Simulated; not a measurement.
`CC(O)[SiH3]` + `C[O][Ga]([OH])[Br]` → `C[O][Ga]([Br])[O][SiH3]` + ethanol  (ligand exchange at the Si–C bond)

Calculated with an electronic-structure code (gas phase, PBE0-D4/def2-TZVP geometries, no zero-point term in ΔE). CCSD(T)/CBS adds triple-zeta CCSD(T) − MP2 to the extrapolated MP2 energy (def2 sets, frozen cores). Functionals use def2-TZVPP. For Br, Ga outer-core shells are correlated without core-valence functions, which leaves a few kJ/mol of doubt a bond. Scalar relativity is left out up to krypton. One conformer a species, not always the lowest.

`CC(O)[SiH3]`:

```xyz
12

C    -1.283   -0.352   -0.366
C    -0.142    0.163    0.495
O    -0.167    1.580    0.618
Si    1.561   -0.272   -0.217
H    -1.255   -1.442   -0.450
H    -2.252   -0.082    0.070
H    -1.236    0.073   -1.371
H    -0.211   -0.304    1.490
H    -1.030    1.841    0.954
H     1.696    0.297   -1.583
H     1.678   -1.755   -0.297
H     2.642    0.253    0.656
```

`C[O][Ga]([OH])[Br]`:

Cartesian coordinates in Å:
```
C 1.059 0.175 1.179
O -0.245 0.240 0.647
Ga -0.669 -0.192 -1.013
O -2.355 -0.056 -1.528
Br 0.901 -0.912 -2.477
H 1.358 1.166 1.535
H 1.073 -0.514 2.029
H 1.804 -0.166 0.451
H -2.927 0.259 -0.823
```

`C[O][Ga]([Br])[O][SiH3]`:

Cartesian coordinates in Å:
```
C 2.206 0.311 1.229
O 1.753 -0.963 0.815
Ga 0.228 -1.179 -0.036
Br -0.441 -3.237 -0.670
O -0.750 0.253 -0.373
Si -2.177 0.622 -1.087
H 3.171 0.522 0.758
H 1.513 1.119 0.971
H 2.344 0.309 2.314
H -2.076 1.992 -1.653
H -3.276 0.587 -0.087
H -2.495 -0.336 -2.180
```

`CCO`:

Z-matrix (Å, degrees):
```
C
C 1 1.513
H 1 1.092 2 110.6
H 1 1.093 2 110.8 3 120.4
H 1 1.095 2 111.1 3 -120.1
O 2 1.413 1 112.9 3 56.8
H 2 1.099 1 110.2 3 -178.8
H 2 1.093 1 110.3 3 -60.9
H 6 0.961 2 108.2 1 58.8
```

CCSD(T)/CBS gives -1.23 eV.

Another level gave -1.25 eV. Which?
A. RPA@PBE/def2-TZVPP
B. BLYP/def2-TZVPP
C. PBE0-D4/def2-TZVPP
D. PBE/def2-TZVPP

A. RPA@PBE/def2-TZVPP -1.25, BLYP -1.20, PBE -1.07, PBE0-D4 -1.15 eV.

Largest T1 diagnostic among the species: 0.012.

From PBE to PBE0 (25 % exact exchange), in def2-TZVPP and without D4, ΔE moves by −0.09 eV. In def2-TZVPP, CCSD(T) changes the Hartree–Fock value by +0.27 eV (the triples alone add +0.04 eV) and MP2 changes it by +0.26 eV.

CCSD(T)/CBS has its own doubt, a few kJ/mol and more with outer-core shells, so smaller differences from it don't rank the levels.

Wall-clock times of runs on species here (9 to 12 atoms): PBE0-D4/def2-TZVPP single point (4 runs), 2.2 to 11 s each on 2 to 4 threads, plus one NVIDIA H100 GPU for one of the runs; PBE0-D4/def2-TZVP relaxation (4 runs), 14 to 26 s each on 2 to 4 threads, plus one NVIDIA H100 GPU for 2 of the runs; CCSD(T)/def2-TZVPP single point (4 runs), 6.5 to 63 s each on 2 to 4 threads, plus one NVIDIA H100 GPU for 2 of the runs; PBE0-D4/def2-TZVP vibrational analysis (3 runs), 63 s to 9.2 min each on 2 to 4 threads, plus one NVIDIA H100 GPU for one of the runs. The processor was Intel Xeon Platinum 8259CL (where recorded). Some hosts and some GPUs were shared with other jobs. The program was a development build.
